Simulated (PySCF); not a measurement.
**Spinor energies of Cm⁵¹⁺ (curium, charge +51)**

Start: [Kr] 4d9; 4d3/2 filled at m_j = -3/2, -1/2, +1/2, +3/2; 4d5/2 filled at m_j = -3/2, -1/2, +1/2, +3/2, +5/2. Calculated with PySCF 2.14 in an even-tempered Gaussian basis (16 s from 7.7 bohr⁻², ratio 2.8; 14 p from 10 bohr⁻², ratio 2.8; 9 d from 10 bohr⁻², ratio 2.8; 3 f from 43 bohr⁻², ratio 3): generalised Hartree-Fock with the X2C-1e Hamiltonian and a Gaussian nucleus; one run each with spin-orbit coupling (SO) switched off, then screened by Boettger's factors.

```tsv
spinor shell	electrons	ε, spin-free (eV)	ε, screened SO (eV)	weight of nominal j (screened SO)	rms radius, screened SO (bohr)
1s1/2	2	-131614.0	-131510.1	1.000	0.0143
2s1/2	2	-27254.6	-27221.3	1.000	0.0580
2p1/2	2	-22829.1	-26354.7	1.000	0.0484
2p3/2	4	-22829.1	-21617.1	1.000	0.0585
3s1/2	2	-8907.1	-8896.0	1.000	0.147
3p1/2	2	-7666.5	-8505.8	1.000	0.139
3d3/2	4	-6642.2	-6774.9	1.000	0.137
3d5/2	6	-6642.2	-6547.1	1.000	0.142
4s1/2	2	-3936.9	-3933.0	1.000	0.304
4p1/2	2	-3484.7	-3758.3	1.000	0.302
4p3/2	4	-3484.7	-3385.2	1.000	0.338
4d3/2	4	-3083.9	-3126.1	0.999	0.319
4d5/2	5	-3083.9	-3053.2	0.999	0.328
```

Where does 3p3/2 lie, and what is the 3p spin-orbit splitting (screened SO)?

At -7367.1 eV, 1138.7 eV above 3p1/2.

```
   quantity     spin-free   screened SO
E (hartree)  -29363.50744  -29479.01543
        M_J           5/2           5/2
       ⟨J²⟩         8.750         8.750
       ⟨L²⟩         6.000         6.288
       ⟨S²⟩         0.750         1.038
```

Each row is a mean over spinors that exchange with the open shell spreads, by up to 19.673 eV (4p3/2).

Breit and QED terms are absent; they matter most for the inner s and p1/2 levels.

Densities and radii are taken from the X2C orbitals without a picture-change correction, which distorts them close to the nucleus.

Without spin-orbit coupling the j labels of p, d and f shells carry no meaning; the spin-free column gives the mean over the occupied spinors of each nl shell.

Time and hardware: of two timed runs behind this, the shorter needed 6.1 s of wall time and the longer 6.2 s, on one thread of AMD EPYC 7R13. The hosts were shared with other jobs, which can slow a run. Work shared with other runs, such as the integrals, isn't counted.
